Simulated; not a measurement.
Two structures of C₂H₁₀ClNSi, singlet, reached by relaxing down either side of one saddle point (PBE0-D4/def2-TZVP). Energies are electronic, without zero-point energy. Computed with an electronic-structure code (basis: def2-TZVPP and def2-QZVPP); correlated methods freeze the cores. Extrapolation: Hartree–Fock as exp(−7.88 √X), correlation as X^−2.97. First:

Si1  (-0.879, 1.014, -1.160)
H2  (0.074, 2.096, -0.817)
H3  (-0.341, -0.194, -1.832)
H4  (-2.066, 0.847, -0.287)
Cl5  (-1.828, 1.928, -2.835)
H6  (-0.051, 0.665, 1.368)
N7  (0.129, 0.031, 0.596)
C8  (1.565, -0.065, 0.375)
C9  (-0.479, -1.261, 0.880)
H10  (2.088, -0.532, 1.217)
H11  (1.976, 0.930, 0.204)
H12  (1.742, -0.666, -0.520)
H13  (-0.015, -1.763, 1.736)
H14  (-1.544, -1.129, 1.074)
H15  (-0.370, -1.900, 0.000)
(Å)

Second:

Si1  (-0.922, 0.111, -1.525)
H2  (0.449, 2.490, 2.075)
H3  (-0.154, 0.050, -2.788)
H4  (-2.228, -0.581, -1.581)
Cl5  (-1.374, 2.121, -1.251)
H6  (0.080, 2.464, 1.426)
N7  (0.010, -0.589, -0.291)
C8  (1.443, -0.419, -0.229)
C9  (-0.581, -1.032, 0.951)
H10  (1.737, 0.339, 0.509)
H11  (1.835, -0.113, -1.201)
H12  (1.928, -1.363, 0.047)
H13  (-0.418, -0.314, 1.765)
H14  (-1.657, -1.173, 0.834)
H15  (-0.148, -1.992, 1.258)
(Å)

(1) Which bonds change from the first to the second?

(2) Give the saddle point's structure and its height above each. (To be estimated.)

T1 diagnostic: at most 0.011.

## Answers

(1) SiH₃Cl ([SiH3][Cl]) + C₂H₇N (CNC) → C₂H₈ClNSi (CN(C)[SiH2]Cl) + H₂; bonds formed: Si1–N7, H2–H6; bonds broken: Si1–H2, H6–N7.

(2) By the calculation: 2.029 eV above the first and 2.114 eV above the second (CCSD(T) at an estimated basis limit (MP2 extrapolated from triple and quadruple zeta, plus CCSD(T) − MP2 in triple zeta)).
```
15
angstrom
Si -0.9543 0.7070 -0.9736
H -0.5763 2.0397 0.2635
H -0.9923 -0.5108 -1.8523
H -2.3539 0.8614 -0.5166
Cl -0.2145 2.0244 -2.3976
H -0.2097 1.1355 0.7250
N 0.0894 -0.0342 0.3746
C 1.5149 -0.0454 0.0704
C -0.3940 -1.2739 0.9628
H 2.0849 -0.3182 0.9624
H 1.8212 0.9538 -0.2504
H 1.7484 -0.7546 -0.7301
H 0.1972 -1.5229 1.8476
H -1.4364 -1.1585 1.2634
H -0.3247 -2.1030 0.2510
```

Labels in which every atom is bracketed show which atoms are joined, not bond orders.

For scale, one of the runs: CCSD(T)/def2-TZVPP, 317 basis functions, launched by `dft run in.yaml --threads 8 --pin off --events-out ev --progress --plain --max-ram 19148MiB`. Hardware: 8 CPU threads of an Arm Neoverse V2, shared host. Wall time 3.6 min; peak host memory 12 GiB.
